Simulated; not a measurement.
All-electron atom: Mt I in [Rn] 5f13 6d8 7s2 (a chosen configuration; the ground configuration is not known). Calculated with a radial shooting solver on a logarithmic mesh with Libxc functionals: scalar-relativistic Kohn-Sham, PBEsol, spin-polarised, spherical densities, finite nucleus; open shells are filled with parallel spins first (spin-orbit coupling, left out, can overturn this in heavy ions); Fermi nuclear charge, rms radius 6.02 fm (estimated from 0.836 A^(1/3) + 0.57 fm).

Unscreened Slater integrals over Kohn-Sham orbitals (cm^-1). They are taken over the spin-up orbitals.

integral    value
F0(6d,6d)  105320
F2(6d,6d)   54935
F4(6d,6d)   36397
F0(6d,7s)   85583
G2(6d,7s)   30553
F0(6d,6p)  123650
F2(6d,6p)   58826
G1(6d,6p)   64822
G3(6d,6p)   40681
F0(7s,7s)   75769
F0(7s,6p)   93063
G1(7s,6p)  9884.6
F0(6p,6p)  158990
F2(6p,6p)   87055

Derived for the open shells (J is the average intra-shell exchange parameter used in DFT+U). 6d: Racah B = F2/49 - 5 F4/441 = 708.4 cm^-1, C = 35 F4/441 = 2889 cm^-1, C/B = 4.08, F4/F2 = 0.663, J = (F2 + F4)/14 = 6524 cm^-1.

The run behind this took 0.37 s of wall time on one thread (processor not recorded).
